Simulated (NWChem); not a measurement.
Molecule: CH$_{8}$BP; SMILES of its parts BC.P

```xyz
11

B      0.7191    -0.6482     0.0004
H      1.4075    -0.5584    -1.0122
H      1.4070    -0.5583     1.0132
C     -0.4034    -1.8065     0.0003
H      0.1108    -2.7824     0.0003
H     -1.0542    -1.7992    -0.8905
H     -1.0542    -1.7993     0.8911
P     -0.1137     1.1178     0.0003
H     -0.9595     1.4849     1.0793
H     -0.9577     1.4858    -1.0798
H      0.7698     2.2242     0.0015
```
Atoms are numbered in this order, from 1.

Level: PBE0/def2-SVP (NWChem), optimised geometry, unscaled harmonic frequencies. 

```
frequency (cm⁻¹)  IR intensity (km/mol)
----------------  ---------------------
176                                 3.5
185                                 0.5
195                                 2.1
361                                 0.2
473                                 3.8
554                                 3.2
641                                 1.8
805                                 0.1
874                                 1.2
938                                 1.7
1001                              225.0
1039                                3.5
1081                               13.7
1113                                1.8
1118                                5.5
1149                               14.4
1313                                8.4
1452                                0.6
1455                                5.7
2442                               75.2
2463                               53.2
2470                                2.0
2499                              146.0
2501                               32.8
3036                               25.4
3121                               30.2
3127                               14.9
```

```yaml
zero_point_energy: 53.7 kcal/mol
thermal correction to the enthalpy at 298.15 K (with zero-point energy): 58.0 kcal/mol
heat capacity Cv: 20.2 cal/(mol K)
entropy at 298.15 K and 1 atm (symmetry number 1): 73.0 cal/(mol K)
dipole_moment: 3.97 D
```

Rigid rotor and harmonic oscillator.
